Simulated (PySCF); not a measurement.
**Telling isomers of C₈H₉NSi apart by NMR**

PySCF calculation with structure optimised with GFN2-xTB and σ from GIAO-PBE0/pcSseg-1; no relativistic terms, no solvent, a single conformation, equivalent nuclei averaged.

Referencing at the same level of theory: 1H and 13C vs TMS. Where no couplings were computed, multiplicities follow the n + 1 count of equivalent neighbours, and m marks all less simple cases (inequivalent or close neighbours, rings, F or P nearby). Shifts are as computed. Against solution values, carbons near 30 ppm lie about +3 ppm off and those near 130 ppm about +5 ppm. Of 1309 compounds with measured shifts, 239 miss one by over three times the rms of a fit or turn the order of signals round; such compounds aren't used in these exercises.

(1) Tabulate the signals of `C#CC[SiH2]c1ccccn1`, `CC#C[SiH2]c1cccnc1`, `C#C/C(=C\C#N)C(=C)C[SiH3]`, `C#C[SiH2]n1ccc(C=C)c1`, `C#C[SiH2]/C(=C\C#N)C(=C)C`, `CC#C/C=C/C(C#N)=C\[SiH3]` and their relative energies.

(2) What is the quickest way to tell C#CC[SiH2]c1ccccn1 from CC#C/C=C/C(C#N)=C\[SiH3]?

(3) What is the quickest way to tell C#CC[SiH2]c1ccccn1 from C#C/C(=C\C#N)C(=C)C[SiH3]?

(4) What is the quickest way to tell C#C[SiH2]n1ccc(C=C)c1 from C#C[SiH2]/C(=C\C#N)C(=C)C?

Answers

(1) 
| SMILES | carbon types | δC | δH | E rel. (kcal/mol) |
| --- | --- | --- | --- | --- |
| C#CC[SiH2]c1ccccn1 | 2×C 5×CH 1×CH2 | 167.1, 155.5, 139.6, 136.2, 128.4, 85.5, 72.8, 0.8 | 9.01 (d, 1H), 7.88 (m, 1H), 7.72 (d, 1H), 7.37 (m, 1H), 4.91 (t, 2H), 2.43 (m, 2H), 1.28 (t, 1H) | 12.3 |
| CC#C[SiH2]c1cccnc1 | 3×C 4×CH 1×CH3 | 160.9, 156.3, 149.1, 130.4, 128.3, 117.5, 79.7, 6.2 | 8.97 (s, 1H), 8.94 (d, 1H), 8.45 (d, 1H), 7.45 (m, 1H), 5.12 (s, 2H), 2.24 (s, 3H) | 0.0 |
| C#C/C(=C\C#N)C(=C)C[SiH3] | 4×C 2×CH 2×CH2 | 150.7, 149.6, 122.6, 120.0, 110.6, 105.2, 85.2, 20.9 | 6.04 (s, 1H), 5.85 (br s, 1H), 5.46 (br s, 1H), 4.07 (t, 3H), 3.58 (s, 1H), 2.16 (q, 2H) | 54.6 |
| C#C[SiH2]n1ccc(C=C)c1 | 2×C 5×CH 1×CH2 | 136.8, 132.8, 129.0, 128.8, 115.7, 114.6, 105.8, 85.6 | 7.09 (m, 1H), 6.85 (m, 1H), 6.79 (m, 1H), 6.48 (m, 1H), 5.81 (m, 1H), 5.28 (m, 1H), 5.28 (d, 2H), 2.12 (t, 1H) | 13.1 |
| C#C[SiH2]/C(=C\C#N)C(=C)C | 4×C 2×CH 1×CH2 1×CH3 | 171.9, 158.1, 123.1, 119.9, 115.2, 106.6, 85.2, 25.5 | 6.13 (s, 1H), 5.29 (m, 1H), 5.18 (m, 1H), 4.94 (d, 2H), 2.24 (s, 3H), 2.06 (t, 1H) | 44.7 |
| CC#C/C=C/C(C#N)=C\[SiH3] | 4×C 3×CH 1×CH3 | 145.0, 143.4, 137.7, 128.0, 121.8, 111.0, 85.7, 6.5 | 6.86 (q, 1H), 6.74 (d, 1H), 6.56 (d, 1H), 4.26 (d, 3H), 2.34 (s, 3H) | 43.6 |

Energies are electronic energies at PBE0/pcSseg-1 on these geometries, without zero-point or thermal terms, each for the one conformer computed, which needn't be the lowest.

(2) Both give the same number of carbon signals, but DEPT or the intensities differ. The first has a propargylic sp3 CH2 bonded to Si at 0.8 ppm, the second a propargylic methyl carbon (CH3) at 6.5 ppm. Their most deshielded carbons lie at 167.1 and 145.0 ppm. In the proton spectra the most deshielded non-exchanging signals are 9.01 (d, 1H) and 6.86 (q, 1H).

(3) Both give the same number of carbon signals, but DEPT or the intensities differ. The first has an aromatic CH next to a ring nitrogen at 155.5 ppm, the second a terminal =CH2 carbon at 120.0 ppm. Their most deshielded carbons lie at 167.1 and 150.7 ppm. In the proton spectra the most deshielded non-exchanging signals are 9.01 (d, 1H) and 6.04 (s, 1H).

(4) Both give the same number of carbon signals, but DEPT or the intensities differ. The first has an alkene CH at 136.8 ppm, the second an allylic methyl carbon (CH3) at 25.5 ppm. Their most deshielded carbons lie at 136.8 and 171.9 ppm. In the proton spectra the most deshielded non-exchanging signals are 7.09 (m, 1H) and 6.13 (s, 1H).

Run times: 6 timed runs behind this (PBE0/pcSseg-1 NMR shielding; inputs of 19 atoms) took 50 s to 1.9 min of wall time each (median 1.7 min), on one thread of Arm Neoverse N1 or Arm Neoverse V2. The hosts were shared, so the times are rough.
